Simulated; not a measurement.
Results at the PBE0-D4/def2-TZVP geometry: HOMO energy (PBE0/def2-TZVPP) -7.01 eV; LUMO energy (PBE/def2-TZVPP) -2.62 eV; HOMO energy (B3LYP/def2-TZVPP) -6.82 eV.

Each molecule was computed in one conformer, which needn't be the lowest.

Problem. Which molecule gave them?
A. `[CH3][AlH][SnH2][SiH3]`
B. `BO[C](=C)[GeH3]`
C. `O=CCBr`
D. `C#[C][Al]([NH2])[NH2]`

Solution. A. The others give `O=CCBr`: -7.91, -2.71, -7.68; `BO[C](=C)[GeH3]`: -7.56, -1.94, -7.34; `C#[C][Al]([NH2])[NH2]`: -7.02, -1.01, -6.77.

B3LYP here is the variant with VWN-RPA as its local correlation; programs differ in this.

Wall-clock times of runs on species here: PBE0-D4/def2-TZVP vibrational analysis (2 runs), 68 s to 3.5 min each. They ran on 2 threads of Arm Neoverse V1 or Intel Xeon Platinum 8488C. Shared hosts; development build.
